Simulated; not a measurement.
Values are calculated unless marked as measured or tabulated.
Species: Rb III. Configuration: [Ar] 3d10 4s2 4p5 (the NIST ground configuration).

Code: a radial shooting solver on a logarithmic mesh with Libxc functionals. Model: scalar-relativistic Kohn-Sham, PBEsol, spin-polarised, spherical densities, finite nucleus; open shells are filled with parallel spins first (spin-orbit coupling, left out, can overturn this in heavy ions); Fermi nuclear charge, rms radius 4.2036 fm.

Energy parts (eV):
part                       energy
total                  -81039.887
kinetic                 82990.939
electron-nucleus      -194684.309
Hartree                 33326.686
exchange-correlation    -2673.203

Orbitals (lengths in bohr, moments of r in powers of bohr):
| orbital | occ. | eigenvalue (eV) | <r^2> |
|---|---|---|---|
| 1s up | 1 | -15043.11 | 0.002190 |
| 1s down | 1 | -15043.01 | 0.002189 |
| 2s up | 1 | -2027.013 | 0.03733 |
| 2s down | 1 | -2026.953 | 0.03733 |
| 2p up | 3 | -1799.712 | 0.02945 |
| 2p down | 3 | -1799.617 | 0.02945 |
| 3s up | 1 | -317.5444 | 0.2998 |
| 3s down | 1 | -317.4242 | 0.2997 |
| 3p up | 3 | -244.6511 | 0.3148 |
| 3p down | 3 | -244.5149 | 0.3146 |
| 3d up | 5 | -123.9792 | 0.3379 |
| 3d down | 5 | -123.8172 | 0.3369 |
| 4s up | 1 | -50.8217 | 2.293 |
| 4s down | 1 | -49.8417 | 2.298 |
| 4p up | 3 | -34.1829 | 3.053 |
| 4p down | 2 | -33.2262 | 3.084 |

The highest occupied level is 4p down at -33.226 eV. The spin density at the nucleus is -0.3130 e/bohr^3 (1s -0.1958, 2s 0.0472, 3s 0.0371, 4s -0.2016). For comparison, the ionisation energy in NIST's Atomic Spectra Database is 39.247 eV (semi-empirical). In exact Kohn-Sham theory the highest level is minus the ionisation energy, but local and semilocal functionals leave it too shallow, through self-interaction and a potential that decays too fast; potentials with the right tail come closer.

Timing: the calculation behind this took 0.21 s of wall time on one thread (processor not recorded).
